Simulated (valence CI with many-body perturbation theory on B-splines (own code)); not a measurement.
# E1 transitions of Ac LXXV

Method: configuration interaction combined with many-body perturbation theory (CI+MBPT): five valence electrons over a frozen Dirac-Fock core [Ne], a basis of 9 s, 9 p, 8 d, 6 f, 3 g, 1 h functions for each j, with the one-electron correlation potential Σ1, the two-electron term Σ2, the three-electron term Σ3, Breit, model QED; selected CI, second order for the rest (own B-spline code, finite nucleus).

No measured spectrum was set against this ion. As an estimate, large intervals hold to a few tenths of a per cent, small ones and those within an open d or f shell to about a per cent. Among the levels kept, up to 620 cm⁻¹ of a level comes from second order outside the variational space, and about a tenth of that is noise between levels of different J, which matters for small intervals.

Lines 151 to 200 of 246 in falling wavelength, among levels below 1732.8 eV, chosen from the strongest by gf and those to the six lowest levels. Wavelengths and rates use the calculated energies. Electric multipoles are in the length gauge, E1 and E2 with the static RPA response of the core. Weak lines are less certain than strong ones. Lines between different terms over intervals too small for the method are left out, as are lines whose strength nearly cancels. The highest levels of a list are the least certain.

Levels are named by their leading jj configuration (3d3/2^4 stands for four electrons in 3d with j = 3/2), which in mixed levels can hold well under half, so a name can repeat and another be missing. Letters in brackets count levels of one name in rising energy.

```csv
λ vac (nm),Upper,Lower,A (s⁻¹),log gf,Branch %
2.458,(3s^2 3p1/2 3d3/2 3d5/2) J=3/2 [b],(3s^2 3p1/2 3p3/2 3d3/2) J=3/2 [b],1.73e+11,-1.20,0.7
2.454,(3s^2 3p1/2 3d3/2 3d5/2) J=9/2,(3s^2 3p1/2 3p3/2 3d3/2) J=7/2,7.42e+11,-0.17,96.0
2.446,(3s^2 3p1/2 3p3/2 3d5/2) J=1/2,(3s^2 3p1/2 3p3/2^2) J=1/2,9.61e+11,-0.76,78.8
2.443,(3s^2 3p1/2 3p3/2 3d5/2) J=5/2 [b],(3s^2 3p1/2 3p3/2^2) J=5/2,2.87e+11,-0.81,17.7
2.441,(3s^2 3p1/2 3d3/2 3d5/2) J=3/2 [b],(3s^2 3p1/2 3p3/2 3d3/2) J=1/2 [b],5.44e+11,-0.71,2.1
2.438,(3s 3p1/2^2 3p3/2 3d5/2) J=7/2 [a],(3s 3p1/2^2 3p3/2^2) J=5/2,7.46e+11,-0.27,74.2
2.435,(3s^2 3p1/2 3d3/2 3d5/2) J=5/2 [a],(3s^2 3p1/2 3p3/2 3d3/2) J=5/2 [a],3.26e+11,-0.76,18.3
2.434,(3s 3p1/2^2 3p3/2 3d5/2) J=3/2 [b],(3s 3p1/2^2 3p3/2^2) J=1/2,5.64e+11,-0.70,13.8
2.433,(3s^2 3p1/2 3d3/2 3d5/2) J=3/2 [a],(3s^2 3p1/2 3p3/2 3d3/2) J=3/2 [a],4.70e+11,-0.78,39.6
2.431,(3s 3p1/2^2 3p3/2 3d5/2) J=1/2,(3s 3p1/2^2 3p3/2^2) J=3/2,5.56e+10,-2.01,6.1
2.426,(3s^2 3p1/2 3d3/2 3d5/2) J=3/2 [a],(3s^2 3p1/2 3p3/2 3d3/2) J=1/2 [a],3.06e+11,-0.97,25.8
2.424,(3s^2 3p1/2 3p3/2 3d5/2) J=7/2 [b],(3s^2 3p1/2 3p3/2^2) J=5/2,1.24e+12,-0.06,100.0
2.422,(3s 3p1/2^2 3p3/2 3d5/2) J=5/2 [b],(3s 3p1/2^2 3p3/2^2) J=3/2,1.02e+12,-0.27,38.6
2.420,(3s^2 3p1/2 3d3/2 3d5/2) J=5/2 [b],(3s^2 3p1/2 3p3/2 3d3/2) J=5/2 [b],8.97e+10,-1.33,0.3
2.415,(3s^2 3p1/2 3d3/2 3d5/2) J=1/2,(3s^2 3p1/2 3p3/2 3d3/2) J=3/2 [a],1.95e+11,-1.47,19.1
2.413,(3s 3p1/2^2 3p3/2 3d5/2) J=3/2 [a],(3s 3p1/2^2 3p3/2^2) J=5/2,1.20e+11,-1.38,7.8
2.408,(3s^2 3p1/2 3d3/2 3d5/2) J=1/2,(3s^2 3p1/2 3p3/2 3d3/2) J=1/2 [a],7.58e+11,-0.88,74.3
2.404,(3s^2 3p1/2 3d3/2 3d5/2) J=7/2 [b],(3s^2 3p1/2 3p3/2 3d3/2) J=5/2 [b],8.27e+11,-0.24,3.8
2.403,(3s 3p1/2^2 3p3/2 3d5/2) J=3/2 [b],(3s 3p1/2^2 3p3/2^2) J=3/2,8.09e+10,-1.55,2.0
2.402,(3s^2 3p1/2 3d3/2 3d5/2) J=3/2 [a],(3s^2 3p1/2 3p3/2 3d3/2) J=5/2 [a],1.11e+11,-1.42,9.3
2.377,(3s^2 3p1/2 3p3/2 3d5/2) J=5/2 [b],(3s^2 3p1/2 3p3/2^2) J=3/2,1.33e+12,-0.17,82.1
2.372,(3s^2 3p1/2 3p3/2 3d5/2) J=3/2 [b],(3s^2 3p1/2 3p3/2^2) J=5/2,1.27e+11,-1.37,14.1
2.349,(3s 3p1/2^2 3p3/2 3d5/2) J=7/2 [b],(3s 3p1/2^2 3p3/2^2) J=5/2,3.86e+11,-0.59,7.5
2.324,(3s^2 3p1/2 3d3/2 3d5/2) J=3/2 [a],(3s 3p1/2^2 3p3/2^2) J=3/2,6.43e+10,-1.68,5.4
2.310,(3s^2 3p1/2 3p3/2 3d5/2) J=3/2 [b],(3s^2 3p1/2 3p3/2^2) J=3/2,3.07e+07,-5.01,0.0
2.293,(3s^2 3p1/2 3p3/2 3d5/2) J=1/2,(3s^2 3p1/2 3p3/2^2) J=3/2,1.18e+11,-1.73,9.7
2.278,(3s 3p1/2^2 3p3/2 3d5/2) J=5/2 [b],(3s 3p1/2^2 3p3/2^2) J=5/2,4.37e+10,-1.69,1.7
2.261,(3s 3p1/2^2 3p3/2 3d5/2) J=3/2 [b],(3s 3p1/2^2 3p3/2^2) J=5/2,4.23e+10,-1.89,1.0
2.242,(3s^2 3p1/2 3d3/2 3d5/2) J=7/2 [a],(3s 3p1/2^2 3p3/2^2) J=5/2,1.65e+10,-2.00,1.5
2.233,(3s^2 3p1/2 3d3/2 3d5/2) J=7/2 [b],(3s^2 3p1/2 3p3/2 3d3/2) J=7/2,1.32e+10,-2.10,0.1
2.186,(3s^2 3p1/2 3p3/2^2) J=3/2,(3s^2 3p1/2^2 3d3/2) J=3/2,2.51e+05,-7.14,0.0
2.174,(3s^2 3p1/2 3d3/2 3d5/2) J=7/2 [b],(3s^2 3p1/2 3p3/2 3d3/2) J=5/2 [a],2.46e+10,-1.86,0.1
2.133,(3s^2 3p1/2 3p3/2^2) J=5/2,(3s^2 3p1/2^2 3d3/2) J=3/2,2.28e+09,-3.03,62.6
2.063,(3s^2 3p1/2 3p3/2^2) J=1/2,(3s^2 3p1/2^2 3d3/2) J=3/2,1.24e+08,-4.80,3.6
1.564,(3s 3p1/2^2 3d3/2^2) J=3/2,(3s^2 3p1/2 3p3/2^2) J=1/2,1.30e+07,-5.72,0.0
1.526,(3s 3p1/2^2 3d3/2^2) J=3/2,(3s^2 3p1/2 3p3/2^2) J=5/2,4.42e+07,-5.21,0.0
1.501,(3s 3p1/2^2 3d3/2^2) J=5/2,(3s^2 3p1/2 3p3/2^2) J=5/2,6.98e+06,-5.85,0.0
1.500,(3s 3p1/2^2 3d3/2^2) J=3/2,(3s^2 3p1/2 3p3/2^2) J=3/2,2.96e+05,-7.40,0.0
1.488,(3s 3p1/2^2 3d3/2^2) J=1/2,(3s^2 3p1/2 3p3/2^2) J=1/2,3.93e+05,-7.58,0.0
1.476,(3s 3p1/2^2 3d3/2^2) J=5/2,(3s^2 3p1/2 3p3/2^2) J=3/2,1.25e+08,-4.61,0.1
1.430,(3s 3p1/2^2 3d3/2^2) J=1/2,(3s^2 3p1/2 3p3/2^2) J=3/2,1.65e+08,-4.99,0.1
1.404,(3s 3p1/2^2 3p3/2 3d3/2) J=5/2 [a],(3s^2 3p1/2^2 3d5/2) J=5/2,4.76e+08,-4.07,0.5
1.400,(3s 3p1/2^2 3p3/2 3d3/2) J=3/2 [a],(3s^2 3p1/2^2 3d5/2) J=5/2,2.78e+08,-4.49,0.1
1.381,(3s 3p1/2^2 3p3/2 3d3/2) J=7/2,(3s^2 3p1/2^2 3d5/2) J=5/2,4.59e+10,-1.98,43.1
1.349,(3s 3p1/2^2 3p3/2 3d3/2) J=3/2 [b],(3s^2 3p1/2^2 3d5/2) J=5/2,7.37e+09,-3.09,0.3
1.336,(3s 3p1/2^2 3p3/2 3d3/2) J=5/2 [b],(3s^2 3p1/2^2 3d5/2) J=5/2,1.08e+10,-2.76,0.3
1.291,(3s^2 3p1/2 3d3/2^2) J=5/2,(3s^2 3p1/2^2 3d5/2) J=5/2,2.39e+09,-3.45,0.0
1.216,(3s^2 3p1/2 3d3/2^2) J=3/2,(3s^2 3p1/2^2 3d5/2) J=5/2,1.27e+10,-2.95,0.0
1.135,(3s 3p1/2^2 3p3/2 3d3/2) J=5/2 [a],(3s^2 3p1/2^2 3d3/2) J=3/2,2.80e+10,-2.49,29.3
1.133,(3s 3p1/2^2 3p3/2 3d3/2) J=3/2 [a],(3s^2 3p1/2^2 3d3/2) J=3/2,2.71e+11,-1.68,74.9
```

Question: How does gf follow from A for the line at 1.349 nm?

Answer: gf = 1.4992 × (2J+1)_upper × A / σ², with σ = 7410645 cm⁻¹ and 2J+1 = 4: gf = 0.000805.

The run behind this took 2.8 min of wall time on one thread of Intel Xeon Platinum 8488C (Sapphire Rapids). The host was shared with other jobs.
